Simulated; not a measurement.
The gradient vanishes at this geometry of H6O2Si2 (drawn as O[SiH2][SiH2]O).

```xyz
10

O      2.0237     0.4496    -0.8632
Si     0.5488    -0.3202    -1.0507
Si    -0.8300    -0.2487     0.8701
O     -1.1600     1.2985     1.4182
H      2.5389     0.2010    -0.0807
H      0.7168    -1.7647    -1.4382
H     -0.0987     0.3906    -2.1975
H     -0.1629    -0.9197     2.0295
H     -2.0889    -1.0116     0.5567
H     -1.4880     1.9254     0.7558
```
Charge 0, spin multiplicity 1.

**Question.** A frequency calculation with PBE/def2-TZVP, restricted follows. What does it show?

**Answer.** Minimum. Harmonic wavenumbers (cm⁻¹): 56, 112, 160, 218, 232, 377, 403, 521, 688, 710, 785, 785, 814, 868, 885, 892, 902, 920, 2102, 2112, 2155, 2159, 3763, 3764.
